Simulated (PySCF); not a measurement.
## Exercise with solution: oscillator strength and radiative lifetime

Al(H)(F)2(AsH3) (AlAsF₂H₄), SMILES [AsH3].[F][AlH][F] (of its parts, which are bonded in the computed structure), neutral, multiplicity 1.

Geometry: B3LYP-D3(BJ)/def2-SVP. The structure was generated by enumeration; whether it is a known compound was not checked.

PySCF with TDA-M06-2X/def2-SVPD puts the first singlet state with f over 0.02 at 7.10 eV (vertical), with the transition dipole (-0.543, -0.440, 0.000) in atomic units.

**Question.** Find the oscillator strength, the wavelength and the radiative lifetime that this transition would have in vacuum if emission retraced absorption.

**Answer.** 
|μ|² = 0.4884 au, so |μ| = 1.78 D. ΔE = 7.10/27.211 = 0.2609 hartree. f = (2/3) ΔE |μ|² = 0.085 (the program prints 0.085).
λ = 1239.84/7.10 = 175 nm; ν = 57265 cm⁻¹.
Einstein's coefficient A = 0.6670 ν² f s⁻¹ (ν in cm⁻¹) = 1.9e8 s⁻¹, so τ = 1/A = 5.4 ns. This state is S1. The figure is the radiative limit of this one transition; relaxation, internal conversion, crossing to triplets and a medium change what is measured.
